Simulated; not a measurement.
Geometry optimisation, RKS BHLYP/def2-SVP.

Input:

```yaml
crystal:
  periodic: [false, false, false]
  atoms:
    - { symbol: Si, position_ang: [-0.21689, 0.64244, -1.52054] }
    - { symbol: Si, position_ang: [0.74705, -0.30308, 0.33389] }
    - { symbol: C, position_ang: [-0.05768, -0.70837, 1.85338] }
    - { symbol: Cl, position_ang: [-1.76542, -0.3966, 2.07107] }
    - { symbol: H, position_ang: [0.7942, 0.81716, -2.57405] }
    - { symbol: H, position_ang: [-0.77417, 1.96239, -1.21515] }
    - { symbol: H, position_ang: [-1.27853, -0.21107, -2.05974] }
    - { symbol: H, position_ang: [2.16983, -0.65045, 0.3798] }
    - { symbol: H, position_ang: [-0.61194, 0.1055, 0.0893] }
basis:
  gaussian: { orbitals: def2-SVP }
hamiltonian:
  xc: { name: BHLYP }
relax:
  f_tol: 0.02
  max_steps: 50
```

Launched with:

```bash
$ dft run input.yaml --threads 2 --pin off --max-ram 3072MiB --backend cpu --events-out ev --progress --plain --runs-dir out
```

**Question.** Where does it end, and by what steps?

**Answer.** The forces met the threshold. After 17 steps the energy has fallen by 6.344 eV; Cl4 moved furthest, 1.61 Å. Parted: Si1–H9, Si2–H9. Joined: C3–H9.

```json
{"step": "0", "energy less start (eV)": "0.0000", "largest force component (eV/Å)": "2.309", "accepted": "yes"}
{"step": "1", "energy less start (eV)": "-0.8301", "largest force component (eV/Å)": "2.508", "accepted": "yes"}
{"step": "2", "energy less start (eV)": "-1.9884", "largest force component (eV/Å)": "3.745", "accepted": "yes"}
{"step": "3", "energy less start (eV)": "-3.4123", "largest force component (eV/Å)": "3.760", "accepted": "yes"}
{"step": "4", "energy less start (eV)": "-3.6516", "largest force component (eV/Å)": "6.390", "accepted": "yes"}
{"step": "5", "energy less start (eV)": "-4.6525", "largest force component (eV/Å)": "2.363", "accepted": "yes"}
{"step": "6", "energy less start (eV)": "-5.2051", "largest force component (eV/Å)": "2.057", "accepted": "yes"}
{"step": "7", "energy less start (eV)": "-5.6243", "largest force component (eV/Å)": "1.693", "accepted": "yes"}
{"step": "8", "energy less start (eV)": "-5.9009", "largest force component (eV/Å)": "1.583", "accepted": "yes"}
{"step": "9", "energy less start (eV)": "-6.1153", "largest force component (eV/Å)": "0.705", "accepted": "yes"}
{"step": "10", "energy less start (eV)": "-6.2237", "largest force component (eV/Å)": "0.477", "accepted": "yes"}
{"step": "11", "energy less start (eV)": "-6.3010", "largest force component (eV/Å)": "0.340", "accepted": "yes"}
{"step": "12", "energy less start (eV)": "-6.3230", "largest force component (eV/Å)": "0.453", "accepted": "yes"}
{"step": "13", "energy less start (eV)": "-6.3331", "largest force component (eV/Å)": "0.286", "accepted": "yes"}
{"step": "14", "energy less start (eV)": "-6.3300", "largest force component (eV/Å)": "0.125", "accepted": "no"}
{"step": "15", "energy less start (eV)": "-6.3437", "largest force component (eV/Å)": "0.082", "accepted": "yes"}
{"step": "16", "energy less start (eV)": "-6.3439", "largest force component (eV/Å)": "0.043", "accepted": "yes"}
{"step": "17", "energy less start (eV)": "-6.3440", "largest force component (eV/Å)": "0.002", "accepted": "yes"}
```

```xyz
9
Properties=species:S:1:pos:R:3
Si 0.016 0.731 -1.886
Si 0.482 -0.191 0.206
C -0.764 -0.360 1.375
Cl -0.580 -1.022 2.964
H 1.274 0.747 -2.668
H -0.489 2.116 -1.743
H -0.995 -0.081 -2.599
H 1.849 -0.635 0.532
H -1.785 -0.046 1.176
```

Whether the end is a true minimum wasn't checked by a vibrational analysis.

The run took 33 s on 2 threads of Intel(R) Xeon(R) Platinum 8488C (Sapphire Rapids), on a shared host, peak memory 0.2 GiB.
